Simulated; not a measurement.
The same path of CH₅AlBrCl (9 atoms, charge 0, multiplicity 1) was run twice with different band settings. Lost on the way: Br8–H9. Made: Cl2–H9.

Computed with an electronic-structure code, RKS PBE0-D4/def2-SVP.

Relaxed end points:

```xyz
9
Properties=species:S:1:pos:R:3
Al 0.028 0.018 0.063
Cl 0.133 -0.484 2.166
C 1.706 -0.026 -0.918
H 1.949 -1.066 -1.197
H 1.661 0.559 -1.851
H 2.545 0.353 -0.313
H -1.426 -0.061 -0.557
Br -0.013 2.735 0.836
H 0.044 1.998 2.071
```

```xyz
9
Properties=species:S:1:pos:R:3
Al -0.019 0.575 -0.217
Cl 0.233 -0.142 2.308
C 1.702 0.016 -0.930
H 1.804 -1.081 -0.943
H 1.813 0.365 -1.970
H 2.542 0.434 -0.354
H -1.425 -0.080 -0.528
Br -0.148 2.781 0.530
H 0.124 1.159 2.404
```

Common settings: spring 5.0 eV/Å²; optimiser quadratic models (default); start path through a guess of the saddle point; force threshold 0.03 eV/Å; iteration limit 60; end points relaxed.

| run | movable images | climbing image |
| --- | --- | --- |
| 1 | 7 | yes |
| 2 | 8 | no |

(1) What does each run give, and how far can it be trusted?

## Answers

(1) Run 1: converged after 9 iterations, highest image 0.102 eV above the first end. A vibrational analysis at the climbing image gives one clearly imaginary mode, 340i cm⁻¹: a first-order saddle point.
Run 2: converged after 8 iterations, highest image 0.097 eV above the first end. No image climbed, so the highest image needn't sit at the top of the path.
The orbitals stay closed-shell, which can raise the energy where a bond breaks towards radicals; this wasn't checked here.

Wall times: PBE0-D4/def2-SVP relaxation (2 runs, 9 atoms), 31 to 35 s each; PBE0-D4/def2-SVP vibrational analysis, 1.8 min; PBE0-D4/def2-SVP path search (2 runs, 9 atoms), 3.4 to 3.5 min each. They ran on 2 threads of Arm Neoverse V1. Launch command: `dft run input.yaml --threads 2 --pin off --max-ram 3072MiB --backend cpu --events-out ev --progress --plain --runs-dir out`. Each time covers all that its run computed. The hosts were shared, so the times are rough. The program was a development build.
